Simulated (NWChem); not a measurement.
InH4OF; SMILES of its parts O.[F][InH2]

```xyz
7

In     0.0463     0.4953    -0.0046
H      0.2295     1.0969    -1.6087
H      0.3185     0.9900     1.6306
F     -1.3716    -1.0204     0.0017
O      1.0205    -1.6698    -0.0708
H      0.0189    -1.8547    -0.0497
H      1.3435    -1.9613     0.8035
```
Atoms are numbered in this order, from 1.

Results from NWChem. All runs use the structure optimised with PBE-D3(BJ)/def2-SVP. def2 effective core potentials on In; no spin-orbit coupling. Hybrids' shares of exact exchange are those that their runs print; pure functionals count as 0. The functionals differ in more than this share.

```csv
row,share of exact exchange,orbital gap (eV)
PBE/def2-TZVP,0.00,5.56
N12/def2-TZVP,0.00,5.53
B3LYP/def2-TZVP,0.20,7.16
MPW1K/def2-TZVP,0.43,9.06
BHandHLYP/def2-TZVP,0.50,withheld
```

### Question
Fit a straight line of the last column on the one before it, predict the withheld value, and compare with the run.

### Answer

1. Means of the 4 shown rows: x = 0.158, y = 6.828. Slope Σ(x − x̄)(y − ȳ)/Σ(x − x̄)² = 1.026/0.1257 = 8.168; intercept 5.541.
2. The shown rows scatter about the line by 0.014 (root mean square); the largest residual is +0.02, at PBE/def2-TZVP.
3. At x = 0.50 (BHandHLYP/def2-TZVP; beyond the shown range) the line gives 9.62.
4. The run gives 9.42, -0.20 from the line.
